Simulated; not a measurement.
GeH$_{6}$O$_{2}$Si (`[OH][GeH]([OH])[SiH3]`). Total charge 0; spin multiplicity 1.

Z-matrix (Å, degrees):
```
Ge
O 1 1.783
Si 1 2.396 2 109.8
O 1 1.783 2 110.3 3 -121.2
H 1 1.531 2 104.3 3 127.4
H 2 0.959 1 113.6 3 44.5
H 3 1.490 1 108.2 2 -60.2
H 3 1.485 1 110.5 2 -179.4
H 3 1.485 1 110.5 2 59.0
H 4 0.959 1 113.6 2 75.7
```

(1) List the harmonic frequencies (cm⁻¹, unscaled) at PBE0-D4/def2-TZVP. (Best estimate.)

(2) Is this a minimum?

(3) Give the ideal-gas thermochemistry at 298.15 K and 1 bar (rigid rotor, harmonic oscillator; point group Cs, symmetry number 1).

## Answers

(1) The calculation gave: 67, 97, 124, 157, 232, 272, 350, 487, 502, 678, 697, 716, 732, 865, 906, 930, 935, 941, 2191, 2210, 2232, 2241, 3900, 3901.

(2) Yes, all 24 modes are real.

(3) Zero-point energy 157.7 kJ/mol; H(298) − E = 181.6 kJ/mol; entropy 371.8 J/(mol·K), of which translation 170.4, rotation 112.8, vibration 88.7; G(298) − E = 70.8 kJ/mol. Modes under 100 cm⁻¹ are hindered rotations or soft bends, so the harmonic entropy is rough.

Wall-clock times of runs on this molecule (10 atoms): PBE0-D4/def2-TZVP relaxation, 20 s; PBE0-D4/def2-TZVP vibrational analysis, 80 s. They ran on 4 threads of Intel Xeon Platinum 8488C. The hosts were shared with other jobs. The program was a development build.
